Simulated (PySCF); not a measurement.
An unknown is described by computed data only.

Elements present: C, H, O and Si. Monoisotopic mass: 118.0270 u.

| Item | Value |
| --- | --- |
| 1H NMR | chemical shifts (computed TMS as zero) by class: 6.67 (1 H), 5.17 (2 H), 4.40 (1 H), 4.37 (1 H), 4.05 (3 H), -0.17 (2 H) ppm [GIAO PBE0/pcSseg-1] |
| UV, first state | lowest singlet excitation: 6.14 eV (202 nm, f = 0.009) [TDDFT B3LYP/def2-SVPD] |
| UV, strongest line | among the 8 lowest singlet transitions: S4 at 6.86 eV (181 nm, f = 0.148) [TDDFT B3LYP/def2-SVPD] |
| 13C NMR | chemical shifts (computed TMS as zero) by class: 156.6 (1 C), 94.7 (1 C), -9.3 (1 C) ppm [GIAO PBE0/pcSseg-1] |
| Rotational structure | rotational constants A, B, C: 5.100, 1.052, 0.938 GHz [GFN2-xTB] |
| Triplet | lowest triplet excitation (Tamm–Dancoff): 4.48 eV [TDA B3LYP/def2-SVPD] |
| Dipole | 0.66 D [B3LYP/def2-SVPD] |
| NMR, other nuclei | isotropic shieldings of nuclei other than C and H, by class: 224 (1 O), 374 (1 Si), 424 (1 Si) ppm [GIAO PBE0/pcSseg-1] |
| Polarisability | 94.2 au [B3LYP/def2-SVPD] |

Gas-phase values; electronic properties from PySCF, density fitting. Levels stand in brackets. Geometry: GFN2-xTB, one conformer, isolated molecule. Each NMR value is the plain mean over a class of atoms that symmetry, rotation or inversion makes alike.

Task: Which formula fits the mass and the elements?

Result: C3H10OSi2 (calculated 118.0270). No other formula that holds each of these elements comes within 0.0003 u with a fitting electron parity and a possible valence count.

Task: What is the compound? Reason from the data.

Result: Numbering: `[CH2:1]=[CH:2][O:3][SiH2:4][CH2:5][SiH3:6]`. Its formula, C3H10OSi2, gives 1 degree of unsaturation: 0 rings and 1 π bond in the structure found. 3 carbons fall into 3 classes; from least to most shielded: vinylic carbon bearing oxygen [C2] (156.6 ppm), terminal =CH2 carbon [C1] (94.7 ppm), sp3 carbon bound to silicon [C5] (-9.3 ppm). Hydrogen classes from least to most shielded: 1 H on a vinylic carbon bearing oxygen, C2 (6.67 ppm), 2 H on an oxygen-bound silicon, Si4 (5.17 ppm), 1 H on a terminal =CH2 carbon, C1 (4.40 ppm), 1 H on a terminal =CH2 carbon, C1 (4.37 ppm), 3 H on an SiH3 silicon, Si6 (4.05 ppm), 2 H on an sp3 carbon bound to silicon, C5 (-0.17 ppm, a mean of values up to 0.9 ppm apart in this geometry). The other shieldings belong to: 224 ppm, silyl ether oxygen [O3]; 374 ppm, oxygen-bound silicon [Si4]; 424 ppm, SiH3 silicon [Si6]. The optimised geometry has point group C1 and is an asymmetric top. Structure: `C=CO[SiH2]C[SiH3]`. Computed isomers that give other values at the same levels: `[SiH3]O[SiH2]C1CC1` (13C chemical shifts (computed TMS as zero) by class: 2.5 (2 C), -0.8 (1 C) ppm); `C[SiH2]CC(=O)[SiH3]` (13C chemical shifts (computed TMS as zero) by class: 242.2 (1 C), 46.8 (1 C), -9.4 (1 C) ppm); `CO[SiH]1C[SiH2]C1` (13C chemical shifts (computed TMS as zero) by class: 52.8 (1 C), 3.5 (2 C) ppm). The assignments are read from this structure; whether some other isomer fits the data as well wasn't checked.

The values belong to the conformer `[CH2:1]=[CH:2][O:3][SiH2:4][CH2:5][SiH3:6]`: C1–C2–O3–Si4 -1°, C2–O3–Si4–C5 178°, O3–Si4–C5–Si6 -63°.

Wall-clock times with 16 atoms in the input: PBE0/pcSseg-1 NMR shielding (4 runs), 23 to 38 s each; TDDFT B3LYP/def2-SVPD, 37 s. They ran on one thread of Arm Neoverse N1 or Arm Neoverse V2 (where recorded). Each time covers all that its run computed. Some hosts were shared, so the times are rough.
